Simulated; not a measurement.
Question: Species: Ds. Configuration: [Rn] 5f14 6d8.75 7s1.25 (fractional occupations, a model configuration). All-electron calculation, scalar-relativistic Kohn-Sham, LDA (Slater exchange, Perdew-Wang correlation), spin-unpolarised, spherical densities, point nucleus. Program: a radial shooting solver on a logarithmic mesh with Libxc functionals. Some entries of the table are withheld. Estimate them.

orbital,occ.,eigenvalue (Ry),<1/r> (bohr^-1),r(max) (bohr)
1s,2,-13530.83,182.6,0.005471
2s,2,-2730.334,42.94,0.03533
2p,6,(1),30.59,0.03266
3s,2,-727.1264,15.29,0.1022
3p,6,-549.1664,11.96,0.1106
3d,10,-439.8611,10.80,0.09152
4s,2,-205.0178,6.671,0.2266
4p,6,(2),5.420,0.2533
4d,10,-105.9642,4.855,0.2560
4f,14,-66.72407,4.501,0.2159
5s,2,-51.88436,3.149,(3)
5p,6,-32.86018,2.570,(4)
5d,10,(5),2.187,(6)
6s,2,-8.83650,1.407,0.9067
5f,14,-4.12453,1.729,0.6401
6p,6,-3.91629,1.069,1.108
7s,1.25,-0.62422,0.4846,2.203
6d,8.75,-0.45092,0.6768,1.492
7p,0,-0.07266,0.2656,3.607

Answer: 
(1) 2p eigenvalue (Ry): -2063.564
(2) 4p eigenvalue (Ry): -147.5489
(3) 5s r(max) (bohr): 0.4526
(4) 5p r(max) (bohr): 0.5186
(5) 5d eigenvalue (Ry): -17.85904
(6) 5d r(max) (bohr): 0.5716

The calculation behind this needed 0.29 s (wall time) on one thread (processor not recorded).
